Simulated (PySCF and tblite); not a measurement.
Values are calculated unless marked as measured or tabulated.
3 diastereomers of C₂H₉ClF₂O₄Si₄, numbered alike:

| isomer | SMILES | descriptors (one enantiomer) |
| --- | --- | --- |
| A | [CH3:1][Si:2]1([CH3:3])[O:4][Si@H:5]([F:6])[O:7][Si@H:8]([Cl:9])[O:10][Si@H:11]([F:12])[O:13]1 | 5S, 8s, 11R |
| B | [CH3:1][Si:2]1([CH3:3])[O:4][Si@H:5]([F:6])[O:7][Si@@H:8]([Cl:9])[O:10][Si@H:11]([F:12])[O:13]1 | 5S, 8r, 11R |
| C | [CH3:1][Si:2]1([CH3:3])[O:4][Si@@H:5]([F:6])[O:7][SiH:8]([Cl:9])[O:10][Si@H:11]([F:12])[O:13]1 | 5R, 11R |

Protocol: conformer search, at most 2 conformers an isomer, GFN2-xTB geometries, energies PBE0/pcSseg-1 (D3(BJ) added where defined), weights at 298.15 K with GFN2-xTB thermal terms. Programs: PySCF with density fitting and tblite.

Equilibrium rotational constants and dipole components of each isomer's leading conformer, in random order:

```
set  A (MHz)  B (MHz)  C (MHz)  abs μa  abs μb  abs μc (D)
  P      533      370      274    1.54    0.03        1.35
  Q      634      356      285    2.39    0.00        1.98
  R      563      377      270    1.99    0.22        0.28
```

Task: Match sets and isomers.

Result: P is B (Cs), Q is A (Cs), R is C (C1).

The whole study took 15 min on 1 thread of Intel Xeon 6975P-C, shared host (rough), peak memory 1.8 GiB, launched as `OMP_NUM_THREADS=1 python ens_run.py task.json out`.
